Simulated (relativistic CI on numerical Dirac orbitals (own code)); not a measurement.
## Mc LXIII: q coefficients and field-shift factors

Calculated at this level of theory: Dirac-Coulomb-Breit CI, separate exchange-only KLI orbitals for each configuration, derivatives by finite differences, unscaled Slater integrals, QED left out (own radial code, finite nucleus).

Configurations in the expansion (outside the closed core [Kr] 4d10): 4f⁷.

With x = (α/α₀)² − 1 an excitation energy changes as ω = ω₀ + qx; K = 2q/ω₀ is the relative enhancement. Terms are leading LS components, so labels can repeat. The field-shift factor is F = δν/δ⟨r²⟩ for the transition from the lowest level.

Lowest level 4f⁷ ⁴D°7/2.

```csv
Level,ω₀ (cm⁻¹),q (cm⁻¹),K,F (GHz/fm²)
4f⁷ ⁶P°7/2,310216,361300,2.33,170
4f⁷ ⁴H°9/2,373932,346700,1.85,170
4f⁷ ⁴F°5/2,377610,353900,1.87,173
4f⁷ ²L°17/2,386535,333300,1.72,169
4f⁷ ²H°11/2,417812,346400,1.66,175
4f⁷ ²F°7/2,422165,354400,1.68,178
4f⁷ ²I°13/2,424320,341300,1.61,174
4f⁷ ²G°9/2,443378,348100,1.57,178
4f⁷ ⁴S°3/2,447352,370300,1.66,186
4f⁷ ⁴I°15/2,455942,345500,1.52,179
4f⁷ ⁴H°11/2,483994,352600,1.46,184
4f⁷ ⁴D°5/2,493897,362200,1.47,188
4f⁷ ²I°13/2,503251,348900,1.39,184
4f⁷ ²G°7/2,518568,357800,1.38,188
4f⁷ ⁴D°3/2,540291,376300,1.39,197
4f⁷ ²H°9/2,563264,362700,1.29,195
4f⁷ ⁴D°1/2,565098,375800,1.33,199
4f⁷ ²F°5/2,648128,404800,1.25,218
4f⁷ ⁸S°7/2,661420,705300,2.13,336
4f⁷ ⁶D°9/2,715996,702800,1.96,341
4f⁷ ⁶I°17/2,725903,691500,1.91,340
4f⁷ ⁶P°5/2,739363,705400,1.91,344
4f⁷ ⁶I°11/2,741471,701100,1.89,343
```

At this charge energies of transitions that change n are usually good to better than 1 %, and those within a shell (Δn = 0) to a few per cent.
